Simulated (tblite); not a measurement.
Compound: C4H5O2P.
Atom-mapped SMILES: `[O:1]=[P@@H:2]1[CH:3]=[CH:4][CH:5]=[C:6]1[OH:7]` (hydrogens: H8 on P2; H9 on C3; H10 on C4; H11 on C5; H12 on O7)

Geometry (GFN2-xTB, Å), atoms numbered from 1 in this order:
```xyz
12
C4H5O2P angstrom
O      1.089    1.310    1.880
P      0.432    1.032    0.601
C     -1.328    0.679    0.457
C     -1.476   -0.444   -0.265
C     -0.265   -1.121   -0.682
C      0.866   -0.520   -0.270
O      2.126   -0.921   -0.500
H      0.676    2.000   -0.378
H     -2.123    1.291    0.842
H     -2.437   -0.866   -0.517
H     -0.294   -2.042   -1.237
H      2.734   -0.399    0.043
```

Method: GFN2-xTB as coded in tblite; computed harmonic values from a numerical Hessian at the method's own geometry, unscaled. The method is semi-empirical: single wavenumbers can be off by several per cent or more. Modes of hydrogen on phosphorus can be 10 to 20 % off. One conformer, not necessarily the lowest.

Harmonic wavenumbers (cm⁻¹): 130.5, 184.6, 275.1, 328.9, 434.3, 452.8, 474.9, 514.1, 641.6, 668.0, 720.0, 763.9, 829.5, 841.5, 897.7, 937.2, 1029.3, 1066.9, 1143.1, 1224.6, 1256.5, 1283.5, 1313.4, 1539.2, 1641.4, 2247.8, 3086.9, 3122.4, 3125.6, 3459.1.

A = 2953, B = 2763, C = 1509 MHz; mass 116.003 u (most abundant isotopes); point group C1, symmetry number 1.

Q: What is the zero-point energy?

A: ½Σν̃ = 17817 cm⁻¹ = 50.94 kcal/mol.

Q: Give the ideal-gas entropy at 273.15 K and 1 bar in the rigid-rotor, harmonic-oscillator model (classical rotation).

A: Translation 39.75, rotation 27.40, vibration 11.62: S = 78.8 cal/(mol K).

Q: And Cp and H(273.15 K) − H(0)?

A: Cp = 25.60 cal/(mol K), of which vibrations give 17.65 (their classical limit is 30 R = 59.6); H(273.15 K) − H(0) = 4.18 kcal/mol without the zero-point energy, 2.00 from vibrations.

Q: What must be added to the electronic energy to get the Gibbs energy at 273.15 K and 1 bar?

A: ZPE + [H(273.15 K) − H(0)] − T·S = 50.94 + 4.18 − 21.52 = 33.60 kcal/mol.

Q: How do the functions run with temperature in this model?

A: 
```
 T (K)  S (cal/(mol K))  Cp (cal/(mol K))  H − H(0) (kcal/mol)  G − H(0) (kcal/mol)  ln q(vib)
    50             53.9               9.0                 0.41                -2.29       0.03
   100             61.1              12.1                 0.93                -5.18       0.27
298.15             81.1              27.5                 4.84               -19.34       2.50
373.15             87.8              32.7                 7.10               -25.68       3.59
   500             98.5              39.8                11.72               -37.50       5.54
   750            116.4              48.6                22.88               -64.44       9.41
  1000            131.2              53.9                35.75               -95.45      13.05
```

q(vib) and H(0) count from the zero-point level.

Q: Blend soft modes into free rotors: weight 1/[1 + (100 cm⁻¹/ν̃)⁴] for the oscillator and the rest for a rotor with moment μB/(μ + B), μ = h/(8π²ν), B = 10⁻⁴⁴ kg m². What vibrational entropy results?

A: 11.57 cal/(mol K) in place of 11.62, which changes −T·S at 273.15 K by +0.01 kcal/mol.

Hindered rotation and anharmonicity are outside this model. Other conformers, if any are populated, would add a mixing term that is left out. The structure is chiral; the term R ln 2 for an equal mix with its mirror image is left out.

A run of the GFN2-xTB harmonic vibrations calculation behind this (12 atoms in its input) took 0.33 s of wall time on one thread of Arm Neoverse V1. The host was shared with other jobs, which can slow a run.
